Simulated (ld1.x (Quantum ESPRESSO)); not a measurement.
# N (Z = 7) PAW: all-electron and pseudo phase curves

ld1.x (Quantum ESPRESSO) 7.5 input, shortened:

```
&input
   title='N', zed=7., rel=0, dft='PBE', iswitch=3,
   config='[He] 2s2 2p3'
 /
 &inputp
   pseudotype=3, lpaw=.true., tm=.true., lloc=-1, rcloc=1.75,
   nlcc=.true., new_core_ps=.true., rcore=0.80,
   which_augfun='PSQ', rmatch_augfun_nc=.true.
 /
4
2S  1  0   2.00   0.00  0.90  1.20  0.0
2S  1  0   0.00   1.40  0.90  1.20  0.0
2P  2  1   3.00   0.00  2.35  2.75  0.0
2P  2  1   0.00  -0.32  2.35  2.75  0.0
 &test
   configts(1)='2s2 2p3'
 /
```

The phase is arctan(r·u′/u) with u = r·R(r), unwrapped; energies in Ry, scanned from -3 to 5 Ry. A pole is an energy at which the radial function vanishes at the test radius. The pseudo phase is shifted by a multiple of π to meet the all-electron one at the reference energy, and phase errors are pseudo minus all-electron; the curves can meet again beyond the range given. Levels narrower than the energy grid can be missing from the lists of poles.

```json
{"channel": "s", "radius (bohr)": "3.00", "reference energy (Ry)": "-1.36", "poles, all-electron": "-1.28, 2.80", "poles, pseudo": "-1.28, 2.80", "unbroken range about the reference energy with phases within 0.05 rad": "the whole range", "phase error 1 Ry above the reference energy (rad)": "+0.000"}
{"channel": "p", "radius (bohr)": "3.00", "reference energy (Ry)": "-0.52", "poles, all-electron": "-0.38, 3.03", "poles, pseudo": "-0.38, 3.13", "unbroken range about the reference energy with phases within 0.05 rad": "below 4.5", "phase error 1 Ry above the reference energy (rad)": "+0.001"}
```

The ghost test of this file was not conclusive. Its overlap operator is not positive definite in a basis up to 400 Ry (lowest eigenvalue s -0.47), so the file is unfit for use: the generalised eigenproblem breaks down once the basis is large enough, and its test numbers describe a broken file.

Phases in the s channel:

```tsv
E (Ry)	all-electron	pseudo
-3.00	1.362	1.362
-2.76	1.350	1.350
-2.52	1.335	1.335
-2.28	1.316	1.316
-2.04	1.288	1.288
-1.80	1.235	1.235
-1.56	1.043	1.043
-1.32	-1.480	-1.480
-1.08	-1.746	-1.746
-0.84	-1.821	-1.821
-0.60	-1.877	-1.877
-0.36	-1.939	-1.939
-0.12	-2.021	-2.021
0.12	-2.147	-2.146
0.36	-2.366	-2.366
0.60	-2.794	-2.794
0.84	-3.474	-3.474
1.08	-4.011	-4.011
1.32	-4.289	-4.289
1.56	-4.439	-4.439
1.80	-4.531	-4.531
2.04	-4.594	-4.594
2.28	-4.640	-4.640
2.52	-4.677	-4.677
2.76	-4.708	-4.708
3.00	-4.735	-4.735
3.24	-4.761	-4.761
3.48	-4.787	-4.787
3.72	-4.813	-4.813
3.96	-4.843	-4.843
4.20	-4.878	-4.877
4.44	-4.921	-4.920
4.68	-4.980	-4.978
4.92	-5.069	-5.065
```

Time and hardware: the run behind this took 1.9 s on one thread (processor not recorded).
